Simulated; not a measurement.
Results of a calculation; reference values are marked as such.
Ac54+, configuration [Ar] 3d10 4s2 4p5. Level of theory: scalar-relativistic Kohn-Sham, PBE, spin-polarised, spherical densities, finite nucleus; open shells are filled with parallel spins first (spin-orbit coupling, left out, can overturn this in heavy ions); Fermi nuclear charge, rms radius 5.6697 fm (a radial shooting solver on a logarithmic mesh with Libxc functionals).

Normalised radial functions P(r) = r R(r), r in bohr:

r,3p down,4s down
0.001021,0.0194,0.3042
0.001463,0.0346,0.3811
0.002081,0.0608,0.4642
0.002982,0.1075,0.5486
0.00424,0.1860,0.6125
0.006078,0.3200,0.6266
0.008642,0.5279,0.5440
0.01239,0.8391,0.3072
0.01761,1.2240,-0.0973
0.02525,1.5890,-0.6090
0.0359,1.6543,-0.9446
0.05145,1.0333,-0.6997
0.07316,-0.4111,0.2813
0.1049,-2.1350,1.2983
0.1503,-2.7902,0.8436
0.2137,-1.8965,-1.1020
0.3063,-0.6234,-2.1939
0.4356,-0.0843,-1.2452
0.6243,-0.0030,-0.2273
0.8877,0.0000,-0.0107

3p down: eigenvalue -6877.6 eV, 1 radial node at r = 0.0672 bohr, <r> = 0.156 bohr, 90 % of the charge inside 0.232 bohr. 4s down: eigenvalue -3706.4 eV, 3 radial nodes at r = 0.0164, 0.0673, 0.178 bohr, <r> = 0.305 bohr, 90 % of the charge inside 0.432 bohr.

Cost: the run behind this took 0.16 s (wall time) on one thread (processor not recorded).
